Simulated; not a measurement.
All-electron atom: the nobelium ion No4+ in [Rn] 5f12.

All-electron calculation, scalar-relativistic Kohn-Sham, PBEsol, spin-polarised, spherical densities, finite nucleus; open shells are filled with parallel spins first (spin-orbit coupling, left out, can overturn this in heavy ions); Fermi nuclear charge, rms radius 5.9 fm (estimated from 0.836 A^(1/3) + 0.57 fm). Program: a radial shooting solver on a logarithmic mesh with Libxc functionals.

Energy parts (Ry):
total: -73059.7461
kinetic: 90273.8713
electron-nucleus: -188661.7332
Hartree: 26451.1504
exchange-correlation: -1123.0346

Orbitals (lengths in bohr, moments of r in powers of bohr):
orbital,occ.,eigenvalue (Ry),<1/r>,<r^2>
1s up,1,-11020.52,149.8,0.0001928
1s down,1,-11020.52,149.8,0.0001928
2s up,1,-2150.176,35.38,0.002839
2s down,1,-2150.174,35.38,0.002839
2p up,3,-1712.802,27.62,0.002707
2p down,3,-1712.801,27.62,0.002707
3s up,1,-562.7169,12.88,0.01825
3s down,1,-562.6925,12.88,0.01825
3p up,3,-444.0682,10.75,0.02052
3p down,3,-444.0421,10.75,0.02052
3d up,5,-357.1139,9.831,0.01727
3d down,5,-357.0928,9.832,0.01727
4s up,1,-154.0798,5.650,0.08246
4s down,1,-154.0635,5.650,0.08246
4p up,3,-115.4930,4.813,0.09944
4p down,3,-115.4789,4.813,0.09944
4d up,5,-82.36260,4.337,0.1074
4d down,5,-82.34672,4.337,0.1073
4f up,7,-49.28860,3.996,0.1006
4f down,7,-49.26457,3.997,0.1005
5s up,1,-38.46814,2.630,0.3324
5s down,1,-38.39729,2.632,0.3320
5p up,3,-25.99258,2.221,0.4319
5p down,3,-25.90494,2.223,0.4315
5d up,5,-14.51079,1.872,0.5769
5d down,5,-14.41305,1.874,0.5766
5f up,7,-4.01504,1.353,1.124
5f down,5,-3.92236,1.349,1.138
6s up,1,-8.16514,1.134,1.543
6s down,1,-8.08717,1.130,1.552
6p up,3,-5.14634,0.8870,2.379
6p down,3,-5.09258,0.8823,2.400

The highest occupied level is 5f down at -53.366 eV. Spin moment in Bohr magnetons: 2.

Timing: the run behind this needed 0.49 s (wall time) on one thread (processor not recorded).
